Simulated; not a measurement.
Input for the program:
Input:
```yaml
crystal:
  periodic: [false, false, false]
  atoms:
    - {symbol: Br, position_ang: [-0.00000000, -0.00000000, -1.74081997]}
    - {symbol: B, position_ang: [0.00000000, 0.00000000, 0.00000000]}
    - {symbol: Br, position_ang: [0.00000000, 0.00000000, 2.61122995]}
basis:
  gaussian:
    orbitals: 6-31G
hamiltonian:
  xc: pbe
total_charge: 1
```

What does this run give for the number of basis functions, total energy?


* **number of basis functions**: 67
* **total energy**: -5171.2045 Eh
